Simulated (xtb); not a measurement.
Al2Br2F4, singlet, at a GFN2-xTB geometry (such geometries of metal compounds can be far from the true shape). Base run: GFN2-xTB (xtb 6.7.1).

Geometry (Å):
```xyz
8

Al     1.5581    -0.0013     0.0004
Al    -1.5581     0.0014     0.0073
Br     0.0016     1.8155    -0.0110
F      2.2619     0.0024     1.4743
F      2.2734    -0.0063    -1.4680
Br    -0.0016    -1.8156    -0.0003
F     -2.2553     0.0063     1.4843
F     -2.2799    -0.0023    -1.4578
```
Charge 0, spin multiplicity 1.
All else is at xtb's defaults.
Base energy -29.74740 Eh.

The base run was repeated with changes; each row names its change, and settings that it needs were set with it.

```tsv
change	ΔE vs base (kcal/mol)	HOMO-LUMO gap (eV)	SCF cycles
base	0.000	7.35	15
alpb = chcl3	[?]	[?]	14
acc = 0.1	0.000	7.35	16
file = coord	0.000	7.35	15
etemp = 1000	0.000	7.35	15
acc = 30	0.000	7.35	12
etemp = 10000	[?]	[?]	14
etemp = 3000	0.000	7.35	15
```

Fill in the missing entries.


- alpb = chcl3, ΔE vs base (kcal/mol): -6.51
- alpb = chcl3, HOMO-LUMO gap (eV): 7.31
- etemp = 10000, ΔE vs base (kcal/mol): -4.12
- etemp = 10000, HOMO-LUMO gap (eV): 7.38

ALPB and GBSA are two models with their own fitted parameters for each solvent, which aren't always the measured dielectric constant.
